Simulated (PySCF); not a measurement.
H$_{2}$BeO, singlet, geometry from GFN2-xTB (such geometries of metal compounds can be far from the true shape).

Here is a job for PySCF.
```python
from pyscf import gto, scf, dft
from pyscf.prop import polarizability

mol = gto.M(
    atom='''
Be   -0.73751984   -0.44075754   -0.04358773
H    -1.85735340   -1.02236202   -0.11290505
O     0.44602288    0.25400706    0.02340449
H     1.23924970    0.75333564    0.10002009
''',
    basis='6-31+g*',
    verbose=4,
)

mf = dft.RKS(mol)
mf.xc = 'pbe0'
mf.kernel()
alpha = mf.Polarizability().polarizability()[2, 2]
print('alpha_zz =', alpha)
```

Problem. What does this run give for the dipole moment, total energy, polarisability along z, number of basis functions, Mulliken (on the basis functions themselves) charges in atom order, HOMO energy?

Solution. 
```yaml
dipole_moment: 1.67 D
total_energy: -91.1000 Eh
polarisability_along_z: 15.7 bohr³
number_of_basis_functions: 40
Mulliken (on the basis functions themselves) charges in atom order: Be1 0.11, H2 0.02, O3 -0.67, H4 0.55
HOMO energy: -9.15 eV
```
